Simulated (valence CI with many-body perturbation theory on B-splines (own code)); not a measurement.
# E1 transitions of Fr LV

Computed by valence CI with perturbative core correlation (CI+MBPT): five valence electrons over a frozen Dirac-Fock core [Ar] 3d10, radial functions for each j: 11 s, 11 p, 10 d, 8 f, 5 g, 2 h, with the one-electron correlation potential Σ1, the two-electron term Σ2, the three-electron term Σ3, Breit, model QED; selected CI, second order for the rest, scaled by the run's own slope (own B-spline code, finite nucleus).

The last digits are not significant, and no measured levels were compared; by estimate large intervals hold to a few tenths of a per cent, small ones and those within an open d or f shell to about a per cent. Among the levels kept, up to 2100 cm⁻¹ of a level comes from second order outside the variational space, and about a tenth of that is noise between levels of different J, which matters for small intervals.

Lines 51 to 100 of 585 in falling wavelength, among levels below 65.840 Ry, chosen from the strongest by gf and those to the six lowest levels. Wavelengths and rates use the calculated energies. Electric multipoles are in the length gauge with retardation, E1 and E2 with the static RPA response of the core. Weak lines are less certain than strong ones. Lines between different terms over intervals too small for the method are left out, as are lines whose strength nearly cancels. The highest levels of a list are the least certain.

Levels are named by their leading jj configuration (3d3/2^4 stands for four electrons in 3d with j = 3/2), which in mixed levels can hold well under half, so a name can repeat and another be missing. Letters in brackets count levels of one name in rising energy.

| λ vac (Å) | Upper | Lower | A (s⁻¹) | log gf | Branch % |
| --- | --- | --- | --- | --- | --- |
| 91.48 | (4s 4p1/2^2 4d3/2^2) J=5/2 | (4s^2 4p1/2 4d3/2^2) J=5/2 | 2.77e+10 | -0.68 | 20.4 |
| 90.89 | (4s 4p1/2 4p3/2^2 4d5/2) J=5/2 [e] | (4s^2 4p3/2^2 4d5/2) J=3/2 | 1.39e+10 | -0.99 | 0.5 |
| 90.62 | (4s 4p1/2 4p3/2^2 4d5/2) J=3/2 [a] | (4s^2 4p3/2^2 4d5/2) J=1/2 | 2.15e+10 | -0.98 | 1.3 |
| 90.54 | (4s 4p1/2^2 4p3/2 4d5/2) J=3/2 [b] | (4s^2 4p1/2 4p3/2 4d5/2) J=1/2 | 2.32e+10 | -0.94 | 1.3 |
| 90.38 | (4s 4p1/2^2 4p3/2 4f7/2) J=7/2 [a] | (4s^2 4p1/2 4p3/2 4f7/2) J=7/2 [a] | 1.06e+10 | -0.99 | 2.4 |
| 90.18 | (4s 4p1/2^2 4p3/2 4f5/2) J=5/2 [b] | (4s^2 4p1/2 4p3/2 4f5/2) J=5/2 [c] | 1.48e+10 | -0.97 | 1.0 |
| 90.11 | (4s 4p1/2 4p3/2^2 4d5/2) J=7/2 [d] | (4s^2 4p3/2^2 4d5/2) J=5/2 [a] | 1.89e+10 | -0.74 | 0.6 |
| 90.02 | (4s 4p1/2^2 4p3/2^2) J=1/2 | (4s^2 4p1/2 4p3/2^2) J=1/2 | 5.07e+10 | -0.91 | 5.0 |
| 89.80 | (4s 4p1/2^2 4p3/2 4f7/2) J=7/2 [a] | (4s^2 4p1/2 4p3/2 4f5/2) J=9/2 | 1.26e+10 | -0.91 | 2.9 |
| 89.50 | (4s 4p1/2^2 4d5/2^2) J=3/2 | (4s^2 4p1/2 4d5/2^2) J=5/2 | 4.61e+10 | -0.65 | 4.0 |
| 89.40 | (4s 4p1/2^2 4p3/2 4f7/2) J=9/2 [a] | (4s^2 4p1/2 4p3/2 4f7/2) J=7/2 [a] | 8.07e+09 | -1.01 | 1.5 |
| 89.31 | (4s 4p1/2^2 4p3/2 4d5/2) J=3/2 [b] | (4s^2 4p1/2 4p3/2 4d5/2) J=3/2 [b] | 3.05e+10 | -0.84 | 1.7 |
| 89.29 | (4s 4p1/2 4p3/2^2 4d3/2) J=7/2 [c] | (4s^2 4p3/2^2 4d3/2) J=7/2 | 2.84e+10 | -0.57 | 0.7 |
| 88.75 | (4s 4p1/2^2 4p3/2 4d5/2) J=3/2 [a] | (4s^2 4p1/2 4p3/2 4d5/2) J=5/2 [a] | 3.74e+10 | -0.75 | 6.8 |
| 88.57 | (4s 4p1/2 4p3/2^2 4d5/2) J=5/2 [d] | (4s^2 4p3/2^2 4d5/2) J=5/2 [a] | 2.22e+10 | -0.80 | 1.5 |
| 88.39 | (4s 4p1/2^2 4d3/2 4d5/2) J=7/2 [b] | (4s^2 4p1/2 4d3/2 4d5/2) J=9/2 | 4.05e+10 | -0.42 | 9.7 |
| 88.26 | (4s 4p1/2^2 4p3/2 4f7/2) J=5/2 [b] | (4s^2 4p1/2 4p3/2 4f7/2) J=3/2 | 2.94e+10 | -0.69 | 2.0 |
| 88.03 | (4s 4p1/2^2 4d5/2^2) J=7/2 | (4s^2 4p1/2 4d5/2^2) J=7/2 | 1.63e+10 | -0.82 | 1.1 |
| 88.00 | (4s 4p1/2^2 4p3/2 4f7/2) J=5/2 [b] | (4s^2 4p1/2 4p3/2 4f7/2) J=5/2 [b] | 2.57e+10 | -0.75 | 1.8 |
| 87.84 | (4s 4p1/2^2 4d5/2^2) J=7/2 | (4s^2 4p1/2 4d5/2^2) J=9/2 | 4.79e+10 | -0.35 | 3.1 |
| 87.48 | (4s 4p1/2 4p3/2^2 4d5/2) J=3/2 [d] | (4s^2 4p3/2^2 4d5/2) J=3/2 | 2.97e+10 | -0.87 | 0.8 |
| 87.45 | (4s 4p1/2^2 4p3/2 4d5/2) J=7/2 [a] | (4s^2 4p1/2 4p3/2 4d5/2) J=9/2 | 1.60e+10 | -0.83 | 2.3 |
| 87.44 | (4s 4p1/2^2 4p3/2 4f5/2) J=3/2 [b] | (4s^2 4p1/2 4p3/2 4f5/2) J=3/2 [b] | 2.11e+10 | -1.01 | 1.2 |
| 86.36 | (4s 4p1/2 4p3/2^2 4d5/2) J=3/2 [c] | (4s^2 4p3/2^2 4d5/2) J=5/2 [a] | 3.09e+10 | -0.86 | 1.5 |
| 86.29 | (4s 4p1/2 4p3/2^2 4d5/2) J=5/2 [f] | (4s^2 4p3/2^2 4d5/2) J=5/2 [b] | 2.67e+10 | -0.75 | 0.7 |
| 86.21 | (4s 4p1/2^2 4p3/2 4f7/2) J=7/2 [b] | (4s^2 4p1/2 4p3/2 4f7/2) J=9/2 [b] | 3.39e+10 | -0.52 | 2.6 |
| 85.55 | (4s 4p1/2^2 4p3/2 4f7/2) J=7/2 [b] | (4s^2 4p1/2 4p3/2 4f7/2) J=7/2 [b] | 1.27e+10 | -0.95 | 1.0 |
| 85.45 | (4s 4p1/2^2 4p3/2 4d5/2) J=5/2 [b] | (4s^2 4p1/2 4p3/2 4d5/2) J=7/2 [b] | 5.18e+10 | -0.47 | 2.5 |
| 85.33 | (4s 4p1/2^2 4p3/2 4f7/2) J=9/2 [b] | (4s^2 4p1/2 4p3/2 4f7/2) J=11/2 | 4.88e+10 | -0.27 | 3.3 |
| 85.17 | (4s 4p1/2 4p3/2^2 4d5/2) J=7/2 [b] | (4s^2 4p3/2^2 4d5/2) J=7/2 | 2.23e+10 | -0.71 | 2.0 |
| 85.03 | (4s 4p1/2 4p3/2^2 4d5/2) J=3/2 [e] | (4s^2 4p3/2^2 4d5/2) J=5/2 [b] | 3.91e+10 | -0.77 | 1.0 |
| 84.77 | (4s 4p1/2^2 4p3/2 4d5/2) J=5/2 [b] | (4s^2 4p1/2 4p3/2 4d5/2) J=5/2 [b] | 1.82e+10 | -0.93 | 0.9 |
| 84.59 | (4s 4p1/2^2 4d3/2 4d5/2) J=5/2 [b] | (4s^2 4p1/2 4d3/2 4d5/2) J=7/2 [a] | 2.67e+10 | -0.77 | 4.8 |
| 84.51 | (4s 4p1/2 4p3/2^2 4d5/2) J=5/2 [b] | (4s^2 4p3/2^2 4d5/2) J=7/2 | 2.36e+10 | -0.82 | 1.1 |
| 84.46 | (4s 4p1/2^2 4p3/2 4f7/2) J=7/2 [b] | (4s^2 4p1/2 4p3/2 4f7/2) J=5/2 [a] | 1.35e+10 | -0.94 | 1.0 |
| 84.06 | (4s 4p1/2^2 4p3/2 4f5/2) J=7/2 [b] | (4s^2 4p1/2 4p3/2 4f5/2) J=9/2 | 3.66e+10 | -0.51 | 2.1 |
| 83.55 | (4s 4p1/2^2 4p3/2 4f5/2) J=5/2 [b] | (4s^2 4p1/2 4p3/2 4f5/2) J=7/2 [a] | 2.26e+10 | -0.85 | 1.5 |
| 83.53 | (4s 4p1/2^2 4p3/2^2) J=3/2 | (4s^2 4p1/2 4p3/2^2) J=5/2 | 6.07e+10 | -0.60 | 3.2 |
| 83.50 | (4s 4p1/2 4p3/2^3) J=1/2 | (4s^2 4p3/2^3) J=3/2 | 4.79e+10 | -1.00 | 1.4 |
| 83.31 | (4p1/2^2 4p3/2^3) J=3/2 | (4s 4p1/2 4p3/2^3) J=5/2 | 7.00e+10 | -0.54 | 2.4 |
| 82.76 | (4s 4p1/2 4p3/2^3) J=3/2 [b] | (4s^2 4p3/2^3) J=3/2 | 3.46e+10 | -0.85 | 1.0 |
| 82.53 | (4s 4p1/2^2 4p3/2 4d3/2) J=3/2 [b] | (4s^2 4p1/2 4p3/2 4d3/2) J=5/2 [a] | 3.16e+10 | -0.89 | 3.1 |
| 82.40 | (4s 4p1/2^2 4p3/2 4f7/2) J=9/2 [b] | (4s^2 4p1/2 4p3/2 4f7/2) J=9/2 [a] | 1.73e+10 | -0.75 | 1.2 |
| 82.39 | (4s 4p1/2^2 4p3/2 4d5/2) J=7/2 [b] | (4s^2 4p1/2 4p3/2 4d5/2) J=9/2 | 4.13e+10 | -0.47 | 2.4 |
| 82.10 | (4s 4p1/2 4p3/2^2 4d5/2) J=7/2 [c] | (4s^2 4p3/2^2 4d5/2) J=9/2 | 3.87e+10 | -0.51 | 1.6 |
| 81.81 | (4s 4p1/2^2 4p3/2 4d3/2) J=5/2 [b] | (4s^2 4p1/2 4p3/2 4d3/2) J=7/2 | 5.84e+10 | -0.45 | 2.6 |
| 81.01 | (4s 4p1/2 4p3/2^2 4d5/2) J=9/2 [c] | (4s^2 4p3/2^2 4d5/2) J=9/2 | 3.56e+10 | -0.46 | 1.5 |
| 80.91 | (4s 4p1/2^2 4p3/2^2) J=1/2 | (4s^2 4p1/2 4p3/2^2) J=3/2 | 1.98e+08 | -3.41 | 0.0 |
| 80.31 | (4s 4p1/2 4p3/2^2 4d5/2) J=7/2 [d] | (4s^2 4p3/2^2 4d5/2) J=9/2 | 1.25e+10 | -1.02 | 0.4 |
| 79.90 | (4s 4p1/2 4p3/2^2 4d3/2) J=5/2 [e] | (4s^2 4p3/2^2 4d3/2) J=7/2 | 4.69e+10 | -0.57 | 0.7 |

Timing: the run behind this took 3.7 min of wall time on one thread of Intel Xeon 6975P-C (Granite Rapids). The host was shared with other jobs.
